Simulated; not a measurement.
Cost and result for the atomization energy of `CN(C)[NH][Ga]([CH3])[CH3]` (20 atoms, 19 bonds).

Z-matrix (Å, degrees):
```
C
N 1 1.445
H 1 1.106 2 112.3
H 1 1.090 2 109.4 3 -120.2
H 1 1.093 2 109.8 3 120.5
N 2 1.400 1 111.0 3 61.8
C 2 1.445 1 111.7 3 -62.7
Ga 6 1.834 2 123.1 1 116.7
H 6 1.019 2 112.9 1 -62.8
H 7 1.106 2 112.3 1 62.7
H 7 1.090 2 109.4 1 -177.2
H 7 1.093 2 109.8 1 -57.8
C 8 1.967 6 115.0 2 179.9
C 8 1.960 6 116.2 2 -0.2
H 13 1.093 8 110.6 6 -119.8
H 13 1.091 8 111.6 6 0.8
H 13 1.093 8 110.7 6 121.6
H 14 1.091 8 109.6 6 3.6
H 14 1.093 8 110.8 6 -116.4
H 14 1.093 8 111.2 6 124.3
```

Charge 0, multiplicity 1. Correlated methods include outer-core shells of Ga, which these sets cover unevenly. Scalar relativity is left out up to krypton. The geometry is a stationary point of PBE0-D4/def2-TZVP. It is one conformer, not always the lowest. Program: an electronic-structure code. All runs use 2 threads of an AMD EPYC 7R13 on a shared host and a share of an NVIDIA H100 80 GB. Times are those of one run each, without the atoms' runs, and a repeat can differ threefold. Electronic energies, without spin–orbit coupling; frozen cores. CCSD(T)/CBS adds CCSD(T) − MP2 in def2-TZVPP to the MP2 limit, and its time is that of the two runs behind it. T1 = 0.012. With those shells the extrapolation isn't a true limit. B3LYP takes the VWN-RPA correlation (the form of Gaussian; ORCA's B3LYP/G).

CCSD(T)/CBS is a level of theory with its own doubt, some kJ/mol a heavy atom from the limit and from the frozen cores, so smaller differences don't rank the functionals.

```json
{"level": "PBE0-D4/def2-TZVPP", "functions": "416", "wall time": "2.4 s"}
{"level": "BHLYP-D4/def2-TZVPP", "functions": "416", "wall time": "2.4 s"}
{"level": "r2SCANh-D4/def2-TZVPP", "functions": "416", "wall time": "3 s"}
{"level": "B3LYP-D4/def2-TZVPP (with forces)", "functions": "416", "wall time": "3.4 s"}
{"level": "r2SCAN-D4/def2-TZVPP (with forces)", "functions": "416", "wall time": "3.5 s"}
{"level": "B97M-V/def2-TZVPP", "functions": "416", "wall time": "3.8 s"}
{"level": "CAM-B3LYP-D4/def2-TZVPP", "functions": "416", "wall time": "4.1 s"}
{"level": "ωB97X-V/def2-TZVPP", "functions": "416", "wall time": "4.3 s"}
{"level": "CCSD(T)/def2-SVP", "functions": "181", "wall time": "4.4 s"}
{"level": "ωB97M-V/def2-TZVPP (with forces)", "functions": "416", "wall time": "6 s"}
{"level": "MP2/def2-QZVPP", "functions": "821", "wall time": "15 s"}
{"level": "CCSD(T)/def2-TZVPP", "functions": "416", "wall time": "29 s"}
{"level": "CCSD(T)/CBS(def2)", "functions": "–", "wall time": "44 s"}
```

Question: What atomization energy does each give, and how far from CCSD(T)/CBS? (Best estimate.)

Answer: Computed: 
```json
{"level": "PBE0-D4/def2-TZVPP", "atomization (kcal/mol)": "1731.1", "difference from CCSD(T)/CBS": "4.8", "per bond": "0.3"}
{"level": "BHLYP-D4/def2-TZVPP", "atomization (kcal/mol)": "1681.0", "difference from CCSD(T)/CBS": "-45.3", "per bond": "-2.4"}
{"level": "r2SCANh-D4/def2-TZVPP", "atomization (kcal/mol)": "1715.2", "difference from CCSD(T)/CBS": "-11.1", "per bond": "-0.6"}
{"level": "B3LYP-D4/def2-TZVPP (with forces)", "atomization (kcal/mol)": "1727.5", "difference from CCSD(T)/CBS": "1.2", "per bond": "0.1"}
{"level": "r2SCAN-D4/def2-TZVPP (with forces)", "atomization (kcal/mol)": "1723.9", "difference from CCSD(T)/CBS": "-2.4", "per bond": "-0.1"}
{"level": "B97M-V/def2-TZVPP", "atomization (kcal/mol)": "1723.2", "difference from CCSD(T)/CBS": "-3.1", "per bond": "-0.2"}
{"level": "CAM-B3LYP-D4/def2-TZVPP", "atomization (kcal/mol)": "1735.9", "difference from CCSD(T)/CBS": "9.6", "per bond": "0.5"}
{"level": "ωB97X-V/def2-TZVPP", "atomization (kcal/mol)": "1730.9", "difference from CCSD(T)/CBS": "4.6", "per bond": "0.2"}
{"level": "CCSD(T)/def2-SVP", "atomization (kcal/mol)": "1639.6", "difference from CCSD(T)/CBS": "-86.7", "per bond": "-4.6"}
{"level": "ωB97M-V/def2-TZVPP (with forces)", "atomization (kcal/mol)": "1728.3", "difference from CCSD(T)/CBS": "2.0", "per bond": "0.1"}
{"level": "MP2/def2-QZVPP", "atomization (kcal/mol)": "1724.8", "difference from CCSD(T)/CBS": "-1.5", "per bond": "-0.1"}
{"level": "CCSD(T)/def2-TZVPP", "atomization (kcal/mol)": "1684.8", "difference from CCSD(T)/CBS": "-41.5", "per bond": "-2.2"}
{"level": "CCSD(T)/CBS(def2)", "atomization (kcal/mol)": "1726.3", "difference from CCSD(T)/CBS": "0.0", "per bond": "0.0"}
```

In def2-TZVPP, CCSD(T) changes the Hartree–Fock value by +448.8 kcal/mol (the triples alone add +24.1 kcal/mol) and MP2 changes it by +464.4 kcal/mol; breaking electron pairs costs correlation energy, which Hartree–Fock lacks. At CCSD(T), def2-SVP lies −86.6 kcal/mol from the extrapolated value and def2-TZVPP −41.5 kcal/mol: correlation converges slowly with the basis, and small sets miss more of it in the bonded molecule than in its fragments. From r2SCAN to r2SCAN0 (25 % exact exchange), in def2-TZVPP and without D4, the atomization energy moves by −21.4 kcal/mol: exact exchange takes away binding that semilocal exchange gives to molecules.
